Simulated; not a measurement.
Cartesian coordinates (Å):
```xyz
82

Al    -2.1868     0.6858    -0.8453
P     -3.4797    -0.7281     0.5994
P     -0.6440    -0.6482    -1.9793
P     -0.7016     2.0607     0.5854
Al    -4.9816    -2.1349    -0.7793
Al    -2.0545    -2.0828    -3.4457
Al    -2.1747    -2.1707     1.8804
Al     0.6883    -2.1865    -0.8375
Al     0.6702     0.7198    -3.4574
Al     0.6303     0.6398     1.8617
Al     0.6068     3.4721    -0.8513
P     -3.4190    -3.4173    -1.9650
P     -0.7322    -3.4785     0.6019
P     -0.7456    -0.7339     3.2551
P      2.0557    -0.7006     0.5997
P      2.1358     2.1224    -1.9836
Al    -2.1419    -4.9810    -0.7751
Al     3.4760     0.5945    -0.8392
P     -6.2107    -3.5596     0.6952
P     -3.5180    -3.5090     3.3121
P      2.0447     2.0483     3.2657
P      2.0893     4.8226     0.6129
Al    -4.7912    -4.7901    -3.4725
Al    -5.0602    -5.0484     2.1200
Al     3.4123     3.3714    -3.5810
Al     3.4535     3.4485     1.9209
P     -3.5699    -6.2042     0.7011
P      4.8288     2.0842     0.6139
Al    -7.7865    -4.9306    -0.6325
Al     3.3851     6.2575    -0.7987
P     -6.1044    -6.0995    -1.8994
P      4.7774     4.7777    -2.0023
Al    -4.9443    -7.7802    -0.6229
Al     6.2577     3.3830    -0.8020
P      4.8287     4.8228     3.3678
P      4.8583     7.4597     0.7781
Al     6.3669     6.3624     2.2922
P      7.4611     4.8517     0.7783
H     -3.0751     1.7546    -1.6266
H     -4.1878     0.0872     1.5461
H     -1.3959     2.8893     1.5313
H     -5.9088    -1.0869    -1.5483
H     -0.9842    -3.0351    -4.1733
H     -2.9837    -1.0280    -4.2239
H      1.7639    -3.0724    -1.6126
H      1.7405    -0.1723    -4.2547
H     -0.2646     1.8337    -4.1398
H     -0.2557     4.5639    -1.6270
H      0.0804    -4.1865     1.5509
H     -1.4606     0.0989     4.1739
H      0.0871    -1.4418     4.1795
H      2.8778    -1.3938     1.5515
H     -1.0952    -5.9122    -1.5407
H      4.5619    -0.2804    -1.6096
H     -6.9958    -2.7225     1.5557
H     -4.1575    -2.6145     4.2305
H     -2.6266    -4.1515     4.2321
H      1.3151     2.8644     4.1874
H      2.8545     1.3133     4.1885
H      1.3950     5.6701     1.5416
H     -3.7835    -5.7679    -4.2582
H     -5.7683    -3.7832    -4.2600
H     -5.8315    -5.8153     3.2888
H      4.5399     2.4651    -4.2690
H      2.5175     4.4703    -4.3269
H     -2.7359    -6.9887     1.5651
H      5.6789     1.3950     1.5441
H     -8.6367    -3.8964    -1.5229
H     -8.5207    -5.8884     0.4345
H      2.5780     7.3934    -1.5670
H     -6.9132    -6.9089    -2.7684
H      5.6432     5.6427    -2.7529
H     -3.9128    -8.6397    -1.5074
H     -5.9079    -8.5045     0.4458
H      7.3925     2.5772    -1.5733
H      4.0248     5.5591     4.2943
H      5.5616     4.0183     4.2967
H      4.1271     8.4143     1.5560
H      5.6787     8.3813     0.0514
H      7.2430     7.2379     3.2894
H      8.4138     4.1165     1.5549
H      8.3848     5.6718     0.0539
```
Charge 0, spin multiplicity 1.

**Question.** Predict the LUMO, dipole moment and total energy from the program with PBE-D3(BJ)/def2-SVP.

**Answer.** 
```json
{
 "LUMO": "-3.54 eV",
 "dipole_moment": "52.77 D",
 "total_energy": "-11110.4750 Ha"
}
```
